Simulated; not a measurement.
Reactions of C$_{2}$H$_{7}$NSe, SMILES `C[Se]CN`.

Isolated molecules relaxed with PBE0-D4/def2-TZVP; ΔE leaves out vibrations. CCSD(T)/CBS is the MP2 limit (def2-TZVPP, def2-QZVPP) plus CCSD(T) − MP2 in def2-TZVPP, frozen cores. This one scheme is used for every species. DFT in def2-TZVPP. Triplets are unrestricted, without spin–orbit coupling. def2 core potentials past Kr. For Ga, Se, Sn outer-core shells are correlated without core-valence functions, which leaves a few kJ/mol of doubt a bond. Scalar relativity is left out up to krypton. One conformer a species, not always the lowest.

```tsv
reaction	CCSD(T)/CBS(def2) (eV)
`C[Se]CN` + `BCl` → `C[Se]BCl` + CH₃NH₂	-1.14
`C[Se]CN` + `[CH3][GaH2]` → `[CH3][GaH][Se]C` + CH₃NH₂	-1.52
`C[Se]CN` + `[OH][AlH2]` → `C[Se][AlH][OH]` + CH₃NH₂	-1.51
`C[Se]CN` + H₂O → `C[Se]CO` + NH₃	?
`C[Se]CN` + `[SH][Sn][SH]` → `C[S][Sn][SH]` + `NC[SeH]`	?
`C[Se]CN` → `[CH2]` (triplet) + `NC[SeH]`	4.65
```

(1) Fill in the missing values. (Estimate.)

Largest T1 diagnostic: 0.016, for `[SH][Sn][SH]`.

## Answers

(1) Computed: `C[Se]CN` + H₂O → `C[Se]CO` + NH₃: +0.15 eV; `C[Se]CN` + `[SH][Sn][SH]` → `C[S][Sn][SH]` + `NC[SeH]`: +0.26 eV.

Wall times of runs on species here (3 to 11 atoms): PBE0-D4/def2-TZVPP single point (15 runs), 0.2 to 4.5 s each; PBE0-D4/def2-TZVP vibrational analysis (10 runs), 0.8 s to 3.6 min each. They ran on 2 to 4 threads of various AMD EPYC and Arm Neoverse processors (where recorded). Some hosts were shared, and the program was a development build.
